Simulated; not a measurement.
`O=C[Te][SiH3]` + `B[SeH]` → `B[Se]C=O` + `[SiH3][TeH]`  (substitution at a C–Te bond)

Calculated with an electronic-structure code (gas phase, PBE0-D4/def2-TZVP geometries, no zero-point term in ΔE). CCSD(T)/CBS is the MP2 limit (def2-TZVPP, def2-QZVPP) plus CCSD(T) − MP2 in def2-TZVPP, frozen cores. Functionals use def2-TZVPP. Elements past krypton have def2 core potentials. For Se, Te outer-core shells are correlated without core-valence functions, which leaves a few kJ/mol of doubt a bond. Scalar relativity is left out up to krypton. Each species was taken in one conformer, which may not be the lowest.

| level | ΔE (kJ/mol) | difference from CCSD(T)/CBS |
| --- | --- | --- |
| PBE-D4 | 5.3 | 4.1 |
| r2SCAN-D4 | 2.9 | 1.7 |
| PBE0-D4 | -0.4 | -1.6 |
| ωB97X-V | -4.9 | -6.1 |
| ωB97M-V | -4.2 | -5.4 |
| B2PLYP | -0.1 | -1.3 |
| PBE | 4.4 | 3.2 |
| HF/def2-TZVPP | -11.1 | -12.3 |
| SCS-MP2/def2-TZVPP | -2.7 | -3.9 |
| CCSD/def2-TZVPP | -5.1 | -6.3 |
| CCSD(T)/def2-TZVPP | -2.5 | -3.7 |
| HF/def2-QZVPP | -10.8 | -12.0 |
| MP2/def2-QZVPP | 0.8 | -0.4 |
| SCS-MP2/def2-QZVPP | -0.8 | -2.0 |
| MP2/CBS(def2) | 2.3 | 1.1 |
| CCSD/CBS(def2) | -1.4 | -2.6 |
| CCSD(T)/CBS | 1.2 | 0 |

Largest T1 diagnostic among the species: 0.016.

In def2-TZVPP, CCSD(T) changes the Hartree–Fock value by +8.6 kJ/mol (the triples alone add +2.6 kJ/mol) and MP2 changes it by +9.7 kJ/mol. From PBE to PBE0 (25 % exact exchange), in def2-TZVPP and without D4, ΔE moves by −5.6 kJ/mol.

CCSD(T)/CBS has its own doubt, a few kJ/mol and more with outer-core shells, so smaller differences from it don't rank the levels.

Wall times of runs on species here (5 to 8 atoms): PBE-D4/def2-TZVPP single point (4 runs), 1.3 to 3.5 s each on 2 to 4 threads; wB97X-V/def2-TZVPP single point (4 runs), 4.2 to 11 s each on 2 to 4 threads; PBE0-D4/def2-TZVP relaxation (4 runs), 9.5 to 52 s each on 2 to 4 threads; CCSD(T)/def2-QZVPP single point, 3.2 min on 2 threads. The processor was Arm Neoverse V1 (where recorded). Some hosts were shared, so the times are rough. The program was a development build.
